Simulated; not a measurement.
Md+, configuration [Rn] 5f13 7s1. Method: Dirac Kohn-Sham, PBE, spin-unpolarised, spherical densities, point nucleus; open shells are shared between the two j in proportion to 2j + 1; computed with a radial shooting solver on a logarithmic mesh with Libxc functionals.

Normalised radial functions P(r) = r R(r) (large component), r in bohr:

```
   r/bohr * 6s1/2, o 6p1/2, + 5f5/2 (the largest magnitude, 1.06, reaches the edge; | marks zero, & curves that meet)
 0.001771                             +o *
 0.002439                             +o  *
 0.003332                             +o  *
 0.004588                             + o *
 0.006319                             +  &
 0.008701                             + *o
  0.01189                             +*  o
  0.01637                           * +    o
  0.02254                         *   +    o
  0.03105                       *     +   o
  0.04241                         *   |&
  0.05841                         o   |*+
  0.08044                      o      |   +  *
   0.1108                         o   |     * +
   0.1513                          *  |   o       +
   0.2084                  *          |        o    +
    0.287                          *  |  o     +
   0.3952                  o      +   |            *
     0.54          +       o          |           *
   0.7436  +                *         |     o
    1.024  *  +                       |                      o
     1.41      *     +                |                       o
    1.927                  * +        |              o
    2.653                         +*  |    o
    3.654                           + *o
    5.032                             &
    6.874                             &
    9.466                             &
```

6s1/2: eigenvalue -68.562 eV, 5 radial nodes at r = 0.0128, 0.0542, 0.140, 0.306, 0.650 bohr, <r> = 1.23 bohr, 90 % of the charge inside 1.75 bohr. 6p1/2: eigenvalue -44.392 eV, 4 radial nodes at r = 0.0442, 0.132, 0.305, 0.675 bohr, <r> = 1.37 bohr, 90 % of the charge inside 1.99 bohr. 5f5/2: eigenvalue -13.329 eV, 1 radial node at r = 0.360 bohr, <r> = 1.07 bohr, 90 % of the charge inside 1.72 bohr.

The calculation behind this took 0.23 s of wall time on one thread (processor not recorded).
